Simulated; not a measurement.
Exchange energies: the exact (Fock) value of the Kohn-Sham orbitals and density-functional approximations, in hartree. Species: Eu [Xe] 4f7 6s2; Eu [Xe] 4f7 6s2; Mc [Rn] 5f14 6d10 7s2 7p3; In2+ [Kr] 4d10 5s1. Method: non-relativistic Kohn-Sham, PBE, spin-polarised, spherical densities, point nucleus; computed with a radial shooting solver on a logarithmic mesh with Libxc functionals. Every spin shell is full or empty, so the densities are truly spherical. Functionals are evaluated on that one density, not self-consistently.

| functional | Eu | Eu | Mc | In2+ |
|---|---|---|---|---|
| exact | -230.294 | -230.294 | -620.459 | -153.367 |
| LDA | -220.63 | -220.63 | -600.25 | -145.85 |
| B88 | -230.74 | -230.74 | -620.52 | -153.40 |
| revPBE | -230.00 | -230.00 | -618.60 | -152.92 |
| PW86 | -229.98 | -229.98 | -617.13 | -153.08 |
| EV93 | -229.66 | -229.66 | -616.55 | -152.94 |
| TPSS | -229.78 | -229.78 | -617.13 | -152.94 |
| revTPSS | -228.48 | -228.48 | -614.86 | -151.96 |
| r2SCAN | -230.20 | -230.20 | -618.66 | -153.22 |
| MS2 | -229.14 | -229.14 | -616.02 | -152.47 |
| Tao-Mo | -228.70 | -228.70 | -615.19 | -152.13 |
| TASK | -225.70 | -225.70 | -610.47 | -149.94 |
| MVS | -230.65 | -230.65 | -620.40 | -153.48 |

Run times: 4 timed runs behind this took 0.32 to 0.57 s of wall time each, on one thread (processor not recorded).
